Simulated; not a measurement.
Isolated molecules relaxed with PBE0-D4/def2-TZVP; ΔE leaves out vibrations. CCSD(T)/CBS adds triple-zeta CCSD(T) − MP2 to the extrapolated MP2 energy (def2 sets, frozen cores). This one scheme is used for every species. Each species was taken in one conformer, which may not be the lowest. Close contacts that the SMILES don't draw, and that count in the energies: Cl···Al 2.55 Å in `[CH3][Al]([CH3])[O]BCl`.

Reaction (ligand exchange at a B–C bond): `O=CBCl` + `[CH3][Al]([CH3])[OH]` → `[CH3][Al]([CH3])[O]BCl` + `C=O`

| level | ΔE (eV) |
| --- | --- |
| CCSD/def2-TZVPP | -1.79 |
| HF/def2-QZVPP | -1.77 |
| HF/CBS(def2) | -1.77 |
| MP2/CBS(def2) | -1.85 |

What does CCSD(T)/CBS give? (An estimate is asked.)

The program gave: -1.81 eV. The listed levels differ from it by 0.02, 0.04, 0.04, -0.04 eV.

Largest T1 diagnostic among the species: 0.016.

The D4 term adds −0.09 eV with B3LYP and −0.05 eV with PBE0; it sums over pairs of atoms, weighted by their polarisabilities, and B3LYP, whose exchange is more repulsive, gets the larger term. From PBE to PBE0 (25 % exact exchange), in def2-TZVPP and without D4, ΔE moves by −0.06 eV. In def2-TZVPP, CCSD(T) changes the Hartree–Fock value by −0.07 eV (the triples alone add −0.03 eV) and MP2 changes it by −0.10 eV.

B3LYP here is the variant with VWN-RPA as its local correlation; programs differ in this.

CCSD(T)/CBS has its own doubt, a few kJ/mol and more with outer-core shells, so smaller differences from it don't rank the levels.

Wall-clock times of runs on species here (4 to 13 atoms): PBE0-D4/def2-TZVPP single point (4 runs), 0.35 to 6.5 s each on 2 threads, plus one NVIDIA H100 GPU for one of the runs; PBE0-D4/def2-TZVP relaxation (4 runs), 4.1 s to 2.2 min each on 2 threads, plus one NVIDIA H100 GPU for one of the runs. They ran on AMD EPYC 7R13 or Intel Xeon Platinum 8375C (where recorded). Some hosts and some GPUs were shared, so the times are rough. The program was a development build.
